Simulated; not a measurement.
The numbers below are computed, except where a source is named.
All-electron atom: the seaborgium ion Sg+ in [Rn] 5f14 6d3 7s2.

Level of theory: non-relativistic Kohn-Sham, Slater X-alpha with alpha = 1.005, spin-polarised, spherical densities, point nucleus; open shells are filled with parallel spins first (spin-orbit coupling, left out, can overturn this in heavy ions); relativity is left out, which matters for an element this heavy (a radial shooting solver on a logarithmic mesh with Libxc functionals).

Energy parts (eV):
| part | energy |
|---|---|
| total | -984347.97 |
| kinetic | 984347.97 |
| electron-nucleus | -2329043.12 |
| Hartree | 382088.73 |
| exchange | -21741.55 |

Orbitals (lengths in bohr, moments of r in powers of bohr; r(90%) holds 90 % of the orbital's charge):
| orbital | occ. | eigenvalue (eV) | r(90%) | <r> | <r^2> |
|---|---|---|---|---|---|
| 1s up | 1 | -135247.8 | 0.0253 | 0.01424 | 0.0002708 |
| 1s down | 1 | -135247.8 | 0.0253 | 0.01424 | 0.0002708 |
| 2s up | 1 | -24234.78 | 0.0906 | 0.05923 | 0.004106 |
| 2s down | 1 | -24234.63 | 0.0906 | 0.05923 | 0.004106 |
| 2p up | 3 | -23584.21 | 0.0802 | 0.04983 | 0.003000 |
| 2p down | 3 | -23584.09 | 0.0802 | 0.04983 | 0.003000 |
| 3s up | 1 | -6434.687 | 0.212 | 0.1457 | 0.02416 |
| 3s down | 1 | -6434.635 | 0.212 | 0.1457 | 0.02416 |
| 3p up | 3 | -6101.103 | 0.204 | 0.1376 | 0.02186 |
| 3p down | 3 | -6101.055 | 0.204 | 0.1376 | 0.02186 |
| 3d up | 5 | -5472.612 | 0.182 | 0.1185 | 0.01629 |
| 3d down | 5 | -5472.531 | 0.182 | 0.1185 | 0.01629 |
| 4s up | 1 | -1769.140 | 0.429 | 0.3027 | 0.1029 |
| 4s down | 1 | -1769.042 | 0.429 | 0.3027 | 0.1029 |
| 4p up | 3 | -1605.963 | 0.429 | 0.2998 | 0.1016 |
| 4p down | 3 | -1605.861 | 0.429 | 0.2998 | 0.1016 |
| 4d up | 5 | -1297.921 | 0.427 | 0.2912 | 0.09714 |
| 4d down | 5 | -1297.804 | 0.427 | 0.2912 | 0.09713 |
| 4f up | 7 | -863.4964 | 0.410 | 0.2700 | 0.08397 |
| 4f down | 7 | -863.3920 | 0.410 | 0.2700 | 0.08397 |
| 5s up | 1 | -418.2083 | 0.842 | 0.6001 | 0.4019 |
| 5s down | 1 | -418.0058 | 0.842 | 0.6001 | 0.4017 |
| 5p up | 3 | -348.5527 | 0.872 | 0.6167 | 0.4262 |
| 5p down | 3 | -348.3409 | 0.872 | 0.6166 | 0.4259 |
| 5d up | 5 | -222.4953 | 0.950 | 0.6588 | 0.4913 |
| 5d down | 5 | -222.2336 | 0.949 | 0.6583 | 0.4903 |
| 5f up | 7 | -65.3399 | 1.21 | 0.7944 | 0.7387 |
| 5f down | 7 | -64.7485 | 1.20 | 0.7888 | 0.7266 |
| 6s up | 1 | -73.2649 | 1.85 | 1.308 | 1.903 |
| 6s down | 1 | -70.7412 | 1.83 | 1.295 | 1.868 |
| 6p up | 3 | -52.0747 | 2.05 | 1.434 | 2.302 |
| 6p down | 3 | -49.1645 | 2.03 | 1.420 | 2.259 |
| 6d up | 3 | -20.2091 | 2.80 | 1.890 | 4.074 |
| 6d down | 0 | -16.8177 | 2.90 | 1.921 | 4.265 |
| 7s up | 1 | -13.3362 | 4.44 | 3.122 | 10.86 |
| 7s down | 1 | -11.6312 | 4.79 | 3.343 | 12.46 |

The highest occupied level is 7s down at -11.631 eV. The configuration is held as typed, so some empty levels lie below it. Virial ratio -V/T = 2.00000. The spin density at the nucleus is 0.049 e/bohr^3 (1s -0.046, 2s -0.061, 3s -0.129, 4s -0.046, 5s 0.066, 6s -5.292, 7s 5.556). Summed over all electrons, <r^2> = 74.85 bohr^2, which gives a Langevin (diamagnetic) susceptibility term of -59.3 x 10^-6 cm^3/mol. The density falls to 0.001 e/bohr^3 at r = 4.63 bohr. Spin moment in Bohr magnetons: 3. The electron density at the nucleus is 8.652e+05 e/bohr^3. For comparison, the ionisation energy in NIST's Atomic Spectra Database is 17.1 eV (semi-empirical). In exact Kohn-Sham theory the highest level is minus the ionisation energy, but local and semilocal functionals leave it too shallow, through self-interaction and a potential that decays too fast; potentials with the right tail come closer.

Timing: the run behind this took 0.29 s on one thread (processor not recorded).
